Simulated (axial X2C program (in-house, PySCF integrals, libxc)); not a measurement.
# How the levels of ClMdCl (f13 s0 orbitals) move with the bond length

Computed with an in-house all-electron X2C program for linear molecules (integrals from PySCF): two-component X2C with atomic mean-field Coulomb terms (Gaunt term off), basis Cl dyall-av3z, Md dyall-v3z (cores contracted in-house). Orbitals come from Hartree–Fock averaged over the configuration Md f13 s0; CI then distributes these electrons over the f, s shells of Md.

At Cl–Md–Cl held linear, both bonds 2.624 Å:

```json
{"Ω": "1/2", "energy (cm⁻¹)": "0", "g∥": "1.19", "configuration": "100% f13"}
{"Ω": "3/2", "energy (cm⁻¹)": "879", "g∥": "3.49", "configuration": "100% f13"}
{"Ω": "5/2", "energy (cm⁻¹)": "2162", "g∥": "5.77", "configuration": "100% f13"}
{"Ω": "7/2", "energy (cm⁻¹)": "3851", "g∥": "8.00", "configuration": "100% f13"}
{"Ω": "1/2", "energy (cm⁻¹)": "16517", "g∥": "0.81", "configuration": "100% f13"}
```

g∥ is the magnitude of 2⟨Lz + ge Sz⟩ for the +Ω component. The lowest 14 levels at most are listed.

At Cl–Md–Cl held linear, both bonds 2.834 Å:

```tsv
Ω	energy (cm⁻¹)	g∥	configuration
1/2	0	1.18	100% f13
3/2	731	3.49	100% f13
5/2	1877	5.76	100% f13
7/2	3416	8.00	100% f13
1/2	16479	0.82	100% f13
3/2	17572	2.51	100% f13
```

The lowest level lies 2865 cm⁻¹ above the lowest at the first distance.

(1) How does the gap from the lowest to the fifth level change between the two distances?

Dynamic correlation is missing, so gaps between terms are too wide and other configurations may lie lower; the lowest level listed is that of this model, not necessarily the ground state. At most 4 roots were kept for each Ω > 0 (twice that for Ω = 0) within 2.2 eV of the lowest, so higher up levels can be missing between those listed; levels with Ω > 0 are doubly degenerate and listed once, Ω = 0 levels singly. States that fill the shells left empty in the average are placed too high. The molecule was held linear; bending was not examined.

Answers

(1) From 16517 to 16479 cm⁻¹, a factor of 1.00.

Time and hardware: of two timed runs behind this (inputs of 3 atoms), the shorter took 8 s of wall time and the longer 8.5 s, on one thread of Arm Neoverse V2. The hosts were shared with other jobs.
